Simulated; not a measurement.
Np II, 92 electrons, occupied as [Rn] 5f4 6d1 7s1.

All-electron calculation, Dirac Kohn-Sham, LDA (Slater exchange, Perdew-Wang correlation), spin-unpolarised, spherical densities, point nucleus; open shells fill j = l - 1/2 first. Program: a radial shooting solver on a logarithmic mesh with Libxc functionals.

Energy parts (eV):
part                       energy
total                  -785451.77
kinetic                 969626.90
electron-nucleus      -2034124.24
Hartree                 291935.78
exchange-correlation    -12890.20

Orbitals (lengths in bohr, moments of r in powers of bohr; r(max) is where P^2 peaks; r(90%) holds 90 % of the orbital's charge):
orbital,occ.,eigenvalue (eV),<r^2>,r(90%),<1/r>,r(max),small-component weight
1s1/2,2,-118857.1,0.0002537,0.0249,125.4,0.007957,1.31e-01
2s1/2,2,-22294.88,0.003732,0.0880,31.76,0.04774,3.09e-02
2p1/2,2,-21505.56,0.002566,0.0762,31.64,0.03397,3.10e-02
2p3/2,4,-17467.59,0.003731,0.0899,23.07,0.04305,2.61e-02
3s1/2,2,-5652.137,0.02416,0.214,11.53,0.1349,1.06e-02
3p1/2,2,-5293.720,0.02168,0.206,11.42,0.1248,1.06e-02
3p3/2,4,-4360.736,0.02780,0.232,9.154,0.1428,9.12e-03
3d3/2,4,-3795.777,0.02082,0.207,9.060,0.1096,9.02e-03
3d5/2,6,-3607.607,0.02245,0.214,8.608,0.1144,8.66e-03
4s1/2,2,-1453.530,0.1118,0.451,4.944,0.2999,3.87e-03
4p1/2,2,-1291.784,0.1114,0.454,4.830,0.2958,3.77e-03
4p3/2,4,-1046.938,0.1389,0.505,4.046,0.3308,3.20e-03
4d3/2,4,-790.1342,0.1378,0.512,3.869,0.3182,3.00e-03
4d5/2,6,-745.2767,0.1465,0.528,3.710,0.3282,2.86e-03
4f5/2,6,-407.2638,0.1392,0.534,3.449,0.2781,2.52e-03
4f7/2,8,-395.4620,0.1435,0.542,3.389,0.2824,2.47e-03
5s1/2,2,-330.0895,0.4769,0.922,2.204,0.6211,1.26e-03
5p1/2,2,-266.6988,0.5172,0.966,2.091,0.6384,1.17e-03
5p3/2,4,-207.6026,0.6457,1.08,1.798,0.7110,9.70e-04
5d3/2,4,-115.0436,0.8150,1.23,1.576,0.7666,7.74e-04
5d5/2,6,-106.2724,0.8704,1.27,1.515,0.7904,7.30e-04
5f5/2,4,-10.6492,2.405,2.26,0.9699,1.014,3.26e-04
5f7/2,0,-9.6879,2.585,2.35,0.9415,1.034,3.09e-04
6s1/2,2,-55.7967,2.315,2.05,0.9284,1.319,3.08e-04
6p1/2,2,-37.3738,2.913,2.32,0.8209,1.438,2.45e-04
6p3/2,4,-27.7235,3.873,2.68,0.6968,1.637,1.85e-04
6d3/2,1,-8.3744,9.447,4.37,0.4484,2.264,7.49e-05
6d5/2,0,-7.7649,10.44,4.59,0.4249,2.377,6.71e-05
6f5/2,0,-1.1160,146.3,17.4,0.1099,8.804,4.24e-06
6f7/2,0,-1.1100,148.9,17.6,0.1092,8.902,4.36e-06
7s1/2,1,-9.6421,15.18,5.29,0.3410,3.268,4.61e-05
7p1/2,0,-6.2638,22.57,6.48,0.2777,3.950,3.06e-05
7p3/2,0,-5.2324,28.77,7.29,0.2449,4.512,2.49e-05
7d3/2,0,-2.0408,80.95,12.4,0.1535,7.412,1.17e-05
7d5/2,0,-1.9578,87.00,12.9,0.1486,7.700,1.11e-05

The highest occupied level is 6d3/2 at -8.374 eV. The configuration is held as typed, so some empty levels lie below it. For comparison, the ionisation energy in NIST's Atomic Spectra Database is 11.5 eV (semi-empirical). In exact Kohn-Sham theory the highest level is minus the ionisation energy, but local and semilocal functionals leave it too shallow, through self-interaction and a potential that decays too fast; potentials with the right tail come closer.

Beside tabulated values, note that spin-unpolarised runs miss the spin-polarisation part of the exchange energy of open shells.

Run time: the run behind this needed 0.35 s of wall time on one thread (processor not recorded).
